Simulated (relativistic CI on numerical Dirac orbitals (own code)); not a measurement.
# Forbidden transitions in Sg¹⁰⁴⁺

These numbers are calculated, not measured: Dirac-Coulomb-Breit CI, orbitals from a KLI potential per configuration, a model potential for QED, unscaled Slater integrals (own radial code, finite nucleus).

CI space: 1s2, 1s 2s, 1s 2p, 1s 3s, 1s 3p, 1s 3d, 1s 4s, 1s 4p, 1s 4d, 1s 4f, 1s 5s, 1s 5p, 1s 5d, 1s 5f, 1s 5g, 1s 6s, 1s 6p, 1s 6d, 2s2. Levels of other configurations are missing.

```
λ vac (Å)            Lower             Upper  Type   A (s⁻¹)  log gf
   0.0694     1s2 1S_0 [1]   1s 6d 1D_2 [59]    E2  1.04e+14   -3.43
   0.0695     1s2 1S_0 [1]   1s 6d 3D_2 [55]    E2  9.46e+13   -3.47
   0.0702     1s2 1S_0 [1]   1s 5d 1D_2 [43]    E2  1.69e+14   -3.20
   0.0702     1s2 1S_0 [1]   1s 5d 3D_2 [37]    E2  1.56e+14   -3.24
   0.0702     1s2 1S_0 [1]  1s 5p 3P°_2 [36]    M2  5.66e+13   -3.68
   0.0716     1s2 1S_0 [1]   1s 4d 1D_2 [29]    E2  2.95e+14   -2.95
   0.0717     1s2 1S_0 [1]   1s 4d 3D_2 [23]    E2  2.77e+14   -2.97
   0.0717     1s2 1S_0 [1]  1s 4p 3P°_2 [22]    M2  1.09e+14   -3.38
   0.0721     1s2 1S_0 [1]   1s 4s 3S_1 [18]    M1  1.12e+14   -3.58
   0.0747     1s2 1S_0 [1]   1s 3d 1D_2 [17]    E2  5.09e+14   -2.67
   0.0750     1s2 1S_0 [1]   1s 3d 3D_2 [13]    E2  4.94e+14   -2.68
   0.0750     1s2 1S_0 [1]  1s 3p 3P°_2 [12]    M2  2.47e+14   -2.98
   0.0763     1s2 1S_0 [1]    1s 3s 3S_1 [8]    M1  2.52e+14   -3.18
   0.0862     1s2 1S_0 [1]   1s 2p 3P°_2 [6]    M2  6.86e+14   -2.42
   0.0920     1s2 1S_0 [1]    1s 2s 3S_1 [2]    M1  6.30e+14   -2.62
   0.3226  1s 2p 3P°_1 [3]  1s 4f 3F°_3 [26]    E2  5.64e+13   -2.21
   0.3764  1s 2p 3P°_2 [6]  1s 5f 3F°_4 [45]    E2  4.87e+13   -2.03
   0.3977   1s 2s 3S_1 [2]   1s 3d 3D_3 [16]    E2  1.60e+14   -1.58
   0.4196  1s 2p 3P°_2 [6]  1s 4f 3F°_4 [30]    E2  7.19e+13   -1.77
   0.4206  1s 2p 1P°_1 [7]  1s 4f 1F°_3 [31]    E2  6.15e+13   -1.94
```

Terms are leading LS components. Brackets give the number of a level in order of energy, since labels repeat. The list gives strong lines, with weight on those to low levels, among the lowest 59 of 60 levels, so that lines to higher ones, which can be the strongest, are missing. Levels whose partners in the same complex of configurations lie outside the list can be far off, and so can their lines. Rates are taken at the computed energies, electric ones in the length gauge.

At this charge energies of transitions that change n are usually good to better than 1 %, and those within a shell (Δn = 0) to a few per cent.

LS names give the leading component of a level, which can be under half, so a name can repeat, a term be missing and a line seem to break the LS rules.

Time and hardware: a run of the calculation behind this took 1.5 s (wall time) on one thread (processor not recorded).
